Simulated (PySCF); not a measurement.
H₂BeO (SMILES [BeH][OH]), singlet, at the geometry optimised at the base level.

The PySCF input:
```python
from pyscf import gto, scf
from pyscf.hessian import thermo

mol = gto.Mole()
mol.atom = '''
    Be   -0.77748257   -0.37575494    0.02210343
    H    -1.98982426   -0.93864654    0.08089966
    O     0.51163657    0.19729620   -0.06734412
    H     1.00666203    0.86329672    0.36943955
'''
mol.basis = 'cc-pvdz'
mol.verbose = 3
mol.nucprop = {2: {'mass': 2.0141018}}
mol.build()

mf = scf.RHF(mol)
mf.kernel()
hess = mf.Hessian().kernel()
freq = thermo.harmonic_analysis(mf.mol, hess)
print('frequencies / cm-1', freq['freq_wavenumber'].round(1))
th = thermo.thermo(mf, freq['freq_au'], 298.15, 101325)
print('ZPE / Eh', th['ZPE'][0])
```

**Question.** What does this run give for the dipole moment, total energy, harmonic frequencies (imaginary ones negative), number of basis functions, HOMO energy, nuclear repulsion energy?

**Answer.** 
* **dipole moment**: 1.50 D
* **total energy**: -90.7170 Eh
* **harmonic frequencies (imaginary ones negative)**: 364, 492, 511, 1141, 1724, 4294 cm⁻¹
* **number of basis functions**: 38
* **HOMO energy**: -12.50 eV
* **nuclear repulsion energy**: 20.7275 Eh
